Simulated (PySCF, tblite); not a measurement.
Parent: `[CH3:1][O:2][C:3](=[O:4])[c:5]1[cH:6][p:7][cH:8][o:9]1` with C1–O2–C3–O4 0°, O2–C3–C5–C6 180°, C5H5O3P.

Computed geometry: GFN2-xTB, gas phase. One conformer each, not checked by frequencies here.

| coordinate of the parent | value |
| --- | --- |
| C1–O2 | 1.419 Å |
| O2–C3 | 1.337 Å |
| C3=O4 | 1.206 Å |
| C3–C5 | 1.472 Å |
| C5–C6 | 1.370 Å |
| C6–P7 | 1.758 Å |
| P7–C8 | 1.717 Å |
| C8–O9 | 1.330 Å |
| C5–O9 | 1.339 Å |
| C1–O2–C3 | 115.9° |
| O2–C3–O4 | 124.4° |
| O2–C3–C5 | 111.6° |
| O4–C3–C5 | 124.0° |
| C3–C5–C6 | 126.4° |
| C3–C5–O9 | 119.0° |
| C6–C5–O9 | 114.6° |
| C5–C6–P7 | 111.1° |
| C6–P7–C8 | 86.8° |
| P7–C8–O9 | 116.3° |
| C5–O9–C8 | 111.1° |

Question: In one relative the bonds that all share with the parent change as follows (parent's numbers): C3–C5 -0.064, C5–C6 0.000, C6–P7 +0.003, P7–C8 -0.005, C8–O9 +0.003, C5–O9 +0.003 Å. Which is it?
A. `[CH3:1][c:2]1[cH:3][p:4][cH:5][o:6]1`
B. `[F:1][C:2]([F:3])([F:4])[c:5]1[cH:6][p:7][cH:8][o:9]1`
C. `[CH:1]#[C:2][c:3]1[cH:4][p:5][cH:6][o:7]1`

Answer: C. The changes in all of them (Å):

```tsv
SMILES	C3–C5	C5–C6	C6–P7	P7–C8	C8–O9	C5–O9
Cc1cpco1	+0.018	-0.011	+0.008	-0.011	+0.009	+0.001
C#Cc1cpco1	-0.064	0.000	+0.003	-0.005	+0.003	+0.003
FC(F)(F)c1cpco1	+0.026	-0.010	+0.009	-0.004	+0.005	-0.003
```

Atoms are paired thus: Cc1cpco1: C3 = C1, C5 = C2, C6 = C3, P7 = P4, C8 = C5, O9 = O6; C#Cc1cpco1: C3 = C2, C5 = C3, C6 = C4, P7 = P5, C8 = C6, O9 = O7; FC(F)(F)c1cpco1: C3 = C2, C5 = C5, C6 = C6, P7 = P7, C8 = C8, O9 = O9.

Cost: 4 timed runs behind this (inputs of 10 to 14 atoms) took 0.16 to 81 s of wall time each, on one thread of AMD EPYC 7R43 or Arm Neoverse N1 (where recorded). Some hosts were shared, so the times are rough.
